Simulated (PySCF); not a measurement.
A PySCF script (with the pyscf-properties extension) for the NMR shieldings of SMILES FB(F)C1=CCOBCB1, C$_{4}$H$_{7}$B$_{3}$F$_{2}$O, on a GFN2-xTB geometry:

```python
import basis_set_exchange as bse
import numpy as np
from pyscf import gto, dft
from pyscf.prop import nmr

atoms = """
F     2.927174   -1.846733    0.849776
B     2.557324   -0.694037    0.322618
F     3.580955    0.045772   -0.080245
C     1.074293   -0.246260    0.168906
C     0.861021    0.977812   -0.358103
C    -0.441070    1.676158   -0.601145
O    -1.545274    1.349917    0.211199
B    -2.039718    0.142490    0.439987
C    -1.404257   -1.189441   -0.186085
B    -0.068481   -1.214015    0.609330
H     1.709440    1.583100   -0.660463
H    -0.290766    2.756565   -0.484892
H    -0.714883    1.494257   -1.652745
H    -2.973427    0.121744    1.148107
H    -1.260626   -1.018057   -1.252777
H    -2.048004   -2.052140   -0.048366
H     0.069300   -1.875102    1.564989
"""
names = dict.fromkeys(["F", "B", "C", "O", "H"], "pcSseg-1")
basis = {el: gto.basis.parse(bse.get_basis(n, elements=[el], fmt="nwchem")) for el, n in names.items()}
mol = gto.M(atom=atoms, basis=basis, charge=0, verbose=0)
mf = dft.RKS(mol, xc="PBE0")
mf.grids.level = 2
mf.grids.alignment = dft.numint.BLKSIZE   # the property module wants whole blocks of grid points
mf.conv_tol = 1e-9
mf.kernel()

calc = nmr.RKS(mf)   # GIAO
C = mf.mo_coeff
Co = C[:, mf.mo_occ > 0]
resp = mf.gen_response(singlet=True, hermi=2)
def vind(x):   # induced exchange potential for any number of trial vectors
    d = np.einsum("pi,xij,qj->xpq", C, 2 * x.reshape(-1, C.shape[1], Co.shape[1]), Co, optimize=True)
    return np.einsum("xpq,pi,qj->xij", resp(d - d.transpose(0, 2, 1)), C, Co, optimize=True).ravel()
mo1, _ = nmr.rhf.solve_mo1(calc, with_cphf=vind)
sigma = calc.kernel(mo1)
for i, s in enumerate(sigma):   # ppm
    print("%2d %-2s %9.2f" % (i, mol.atom_pure_symbol(i), np.trace(s) / 3))
```

Q: Give the expected output.

A: 
```
 0 F     255.08
 1 B      76.45
 2 F     267.36
 3 C      41.61
 4 C      12.11
 5 C     113.06
 6 O     109.65
 7 B      54.78
 8 C     139.94
 9 B      28.26
10 H      23.82
11 H      26.17
12 H      26.54
13 H      26.31
14 H      29.87
15 H      28.27
16 H      24.34
```

These numbers come from an equivalent density-fitted implementation of the same equations, which agrees with the script to about 0.01 ppm for H and up to a few tenths of a ppm for heavy atoms, so last digits may differ.

Size and cost of the density-fitted run: 205 basis functions, 73 s wall time on 1 thread of an Arm Neoverse N1, shared host; peak memory 0.91 GiB.
